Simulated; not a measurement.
`FC(F)CC(F)(F)C(F)(F)F` → `F[C](F)C(F)(F)F`• + `[CH2]C(F)F`•  (homolysis of the C–C bond)

Calculated with an electronic-structure code (gas phase, PBE0-D4/def2-TZVP geometries, no zero-point term in ΔE). CCSD(T)/CBS is the MP2 limit (def2-TZVPP, def2-QZVPP) plus CCSD(T) − MP2 in def2-TZVPP, frozen cores. Functionals use def2-TZVPP. B3LYP here is the variant with VWN-RPA as its local correlation; programs differ in this. HSE06 is defined as in plane-wave codes. Open shells (•) are unrestricted, without spin–orbit coupling. Each species was taken in one conformer, which may not be the lowest.

```tsv
level	ΔE (kcal/mol)	difference from CCSD(T)/CBS
LDA (SPW92)	112.9	11.2
PBE-D4	94.8	-6.9
revPBE-D4	92.2	-9.5
BLYP-D4	90.7	-11.0
r2SCAN-D4	91.5	-10.2
B97M-V	98.2	-3.5
PBE0-D4	95.6	-6.1
B3LYP-D4	93.1	-8.6
r2SCANh-D4	91.6	-10.1
r2SCAN0-D4	91.6	-10.1
HSE06-D4	95.5	-6.2
BHLYP-D4	93.1	-8.6
ωB97X-V	100.6	-1.1
PBE-QIDH	98.4	-3.3
PBE	91.9	-9.8
revPBE	84.2	-17.5
BLYP	84.6	-17.1
r2SCAN	90.6	-11.1
PBE0	93.0	-8.7
B3LYP	88.6	-13.1
r2SCANh	90.6	-11.1
HSE06	93.1	-8.6
CAM-B3LYP	93.2	-8.5
LC-ωPBE	93.2	-8.5
RPA@PBE/def2-TZVPP	98.7	-3.0
HF/def2-SVP	73.1	-28.6
MP2/def2-SVP	105.7	4.0
CCSD/def2-SVP	100.2	-1.5
CCSD(T)/def2-SVP	102.4	0.7
HF/def2-TZVPP	68.1	-33.6
MP2/def2-TZVPP	103.9	2.2
SCS-MP2/def2-TZVPP	102.4	0.7
CCSD/def2-TZVPP	97.2	-4.5
CCSD(T)/def2-TZVPP	100.0	-1.7
HF/def2-QZVPP	67.6	-34.1
MP2/def2-QZVPP	104.7	3.0
SCS-MP2/def2-QZVPP	103.4	1.7
HF/CBS(def2)	67.6	-34.1
MP2/CBS(def2)	105.6	3.9
CCSD/CBS(def2)	98.9	-2.8
CCSD(T)/CBS	101.7	0
```

Largest T1 diagnostic among the species: 0.014.

At CCSD(T), def2-SVP lies +0.7 kcal/mol from the extrapolated value and def2-TZVPP −1.7 kcal/mol. In def2-TZVPP, CCSD(T) changes the Hartree–Fock value by +31.9 kcal/mol (the triples alone add +2.8 kcal/mol) and MP2 changes it by +35.9 kcal/mol; breaking electron pairs costs correlation energy, which Hartree–Fock lacks. Leaving LDA and LC-ωPBE aside and taking each functional with its dispersion term where it has one, the values, not all of them listed here, spread over 10.8 kcal/mol, from BLYP-D4 to ωB97M-V. LDA lies +21.0 kcal/mol from PBE without D4, its usual overbinding.

CCSD(T)/CBS has its own doubt, a few kJ/mol and more with outer-core shells, so smaller differences from it don't rank the levels.

Wall times of runs on species here (7 to 14 atoms): BLYP-D4/def2-TZVPP single point (3 runs), 1.6 to 6 s each on 2 to 4 threads, plus one NVIDIA H100 GPU for one of the runs; r2SCAN-D4/def2-TZVPP single point (3 runs), 2.3 to 12 s each on 2 to 4 threads, plus one NVIDIA H100 GPU for one of the runs; LC-wPBE/def2-TZVPP single point (2 runs), 3.4 to 9 s each on 2 to 4 threads, plus one NVIDIA H100 GPU for one of the runs; PBE0-D4/def2-TZVP vibrational analysis (3 runs), 71 s to 3.4 min each on 2 to 4 threads, plus one NVIDIA H100 GPU for 2 of the runs. The processor was AMD EPYC 7R13 (where recorded). Some hosts and some GPUs were shared, and the program was a development build.
